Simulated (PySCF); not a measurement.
Computed with B3LYP-D3(BJ)/def2-TZVP // BP86-D3(BJ)/def2-SVP (PySCF 2.14.0). All species are isolated molecules in the gas phase. One relaxed conformer stands for a flexible species; it need not be the lowest. B3LYP has the VWN-RPA correlation part, as in Gaussian. 

Reference species: [Mo(NH2)6] (neutral, multiplicity 1).

```json
{
  "mean_distance_from_the_central_atom_to_its_bonded_neighbours": "2.002 Å",
  "HOMO": "-5.95 eV",
  "coordination_number": "6",
  "charge on the central atom (Mulliken)": "1.93 e"
}
```

After one change: the mean distance from the central atom to its bonded neighbours rises by 0.058 Å; the HOMO falls by 0.13 eV; the coordination number is nearly the same; the charge on the central atom (Mulliken) decreases by 0.22 e.

Which change was made? The new species is one of these.
(A) [Mo(NH2)5(CH3)]
(B) [Mo(NH2)2(CH3)4]
(C) [Mo(NH2)4(CH3)2]
(D) [Mo(CH3)6]

C, [Mo(NH2)4(CH3)2]
